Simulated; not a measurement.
Here is a job for the program.
Input:
```yaml
crystal:
  periodic: [false, false, false]
  atoms:
    - {symbol: O, position_ang: [1.20222232, 0.35798886, 0.02041500]}
    - {symbol: C, position_ang: [-0.02392463, 0.67055660, -0.01272229]}
    - {symbol: C, position_ang: [-0.96955705, -0.66523219, -0.00962122]}
    - {symbol: H, position_ang: [-0.42231874, -1.62047315, 0.01999328]}
    - {symbol: H, position_ang: [-1.63707983, -0.62162665, 0.85936536]}
    - {symbol: H, position_ang: [-1.59748991, -0.65375760, -0.90861757]}
basis:
  gaussian:
    orbitals: def2-QZVP.json
total_charge: -1
magnetization: {spin_polarized: false}
correlation: {method: mp2}
```
The basis file holds def2-QZVP in the JSON format of the Basis Set Exchange.

Q: What does this run give for the number of basis functions, total energy, MP2 correlation energy?

A: 
The number of basis functions comes out as 261 and the total energy is -152.9455 Eh. The MP2 correlation energy is -0.6179 Eh.

A gas-phase anion may not be bound at this level; its values then depend on the basis.
